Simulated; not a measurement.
Results of a calculation; reference values are marked as such.
Mc, 115 electrons, occupied as [Rn] 5f14 6d9 7s2 7p3 7d1 (a chosen configuration; the ground configuration is not known). Code: a radial shooting solver on a logarithmic mesh with Libxc functionals. Model: scalar-relativistic Kohn-Sham, BP86, spin-polarised, spherical densities, point nucleus; open shells are filled with parallel spins first (spin-orbit coupling, left out, can overturn this in heavy ions).

Local quantities along the radius. ELF = 1/(1 + alpha^2) is the electron localisation function; alpha = (tau - tau_W)/tau_unif compares the Pauli kinetic energy density with that of the uniform gas (summed over spins); -r V(r) is the screened charge that the Kohn-Sham potential of spin up presents (atomic units). tau is taken from the large components.

r (bohr),ELF,alpha,-r V(r)
0.001045,1.000,0.01733,114.0
0.001473,0.999,0.02545,113.6
0.002095,0.998,0.04068,113.0
0.002979,0.995,0.07211,112.2
0.004202,0.980,0.1434,111.1
0.005975,0.900,0.3338,109.5
0.008428,0.608,0.8022,107.6
0.01198,0.337,1.404,104.9
0.0169,0.456,1.091,101.5
0.02404,0.726,0.6144,97.16
0.0339,0.706,0.6452,91.73
0.04821,0.379,1.280,84.88
0.06855,0.516,0.9691,76.74
0.09669,0.681,0.6847,67.57
0.1375,0.350,1.362,57.16
0.1939,0.628,0.7698,46.65
0.2758,0.556,0.8929,36.16
0.389,0.372,1.299,26.77
0.5531,0.636,0.7571,18.31
0.7802,0.442,1.123,11.76
1.109,0.540,0.9233,7.150
1.577,0.491,1.018,4.181
2.225,0.490,1.021,2.557
3.164,0.564,0.8797,1.650
4.463,0.188,2.076,1.077
6.346,0.047,4.497,0.7719
8.951,0.051,4.323,0.6522
12.73,0.018,7.403,0.4743
17.95,0.001,26.96,0.2397

On this mesh the ELF has minima near r = 0.012, 0.057, 0.14, 0.33, 0.78, 1.9 bohr, which separate the shells, and maxima near 0.029 (0.76), 0.097 (0.68), 0.23 (0.70), 0.55 (0.64), 1.1 (0.54), 3.2 (0.56).

Self-consistent cycle (total energy in hartree, residual of the potential): 1: -50664.32504, 2e+01; 2: -50666.50953, 1e+01; 3: -50662.10814, 2e+00; 4: -50661.07086, 3e-01; 5: -50661.09326, 2e-02; 6: -50661.10601, 2e-03; 7: -50661.10657, 2e-04; 8: -50661.10668, 2e-04; 9: -50661.10666, 1e-05; 10: -50661.10666, 2e-05; 11: -50661.10666, 4e-06; 12: -50661.10666, 2e-06; 13: -50661.10666, 6e-08; 14: -50661.10666, 4e-08; 15: -50661.10666, 2e-09.

The run behind this took 0.46 s (wall time) on one thread of Arm Neoverse V2. The host was shared with other jobs, which can slow a run.
